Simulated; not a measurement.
H$_{3}$Si$_{2}$, charge +1, singlet, geometry from GFN2-xTB (a state made from the parent by changing its charge); the program with BLYP/STO-3G.

The program was given this input:
Input:
```yaml
crystal:
  periodic: [false, false, false]
  atoms:
    - {symbol: Si, position_ang: [1.08973843, -0.57099265, 0.15543880]}
    - {symbol: Si, position_ang: [-0.96008937, 0.45684283, -0.11017245]}
    - {symbol: H, position_ang: [1.98893461, 0.44226541, -0.48189672]}
    - {symbol: H, position_ang: [-1.79656936, 1.60018563, -0.54775697]}
    - {symbol: H, position_ang: [-2.00745197, -0.44435350, 0.39592494]}
basis:
  gaussian:
    orbitals: STO-3G
    fitting: {mean_field: def2-universal-JKFIT}
hamiltonian:
  xc: blyp
total_charge: 1
```

Problem. Write the output that the program gives for this input, abridged.

Solution. 
```
Functional definition: BLYP
310 factors; integrals over basis functions are off by at most 7.5e-3 eV
mean field evaluation 1: about -15609.0014 eV, gradient 1.6e1 eV
mean field evaluation 2: about -15594.8933 eV, gradient 4.6e1 eV
mean field evaluation 4: about -15609.9646 eV, gradient 1.4e0 eV
mean field evaluation 8: about -15609.9730 eV, gradient 1.5e-1 eV
mean field evaluation 16: about -15600.1377 eV, gradient 3.4e1 eV
mean field -15609.97333968 eV, -573.6559394134 hartree, gradient 4.7e-5 eV, S^2 0.000000; 1 other end points of the search recorded, 0 dependent functions left out
reference -15609.97354947 eV, -573.6559471229 hartree; 15, 15 occupied and 6, 6 virtual orbitals, 310 factors
Total energy: -15609.97354947 eV, -573.6559471229 hartree
```
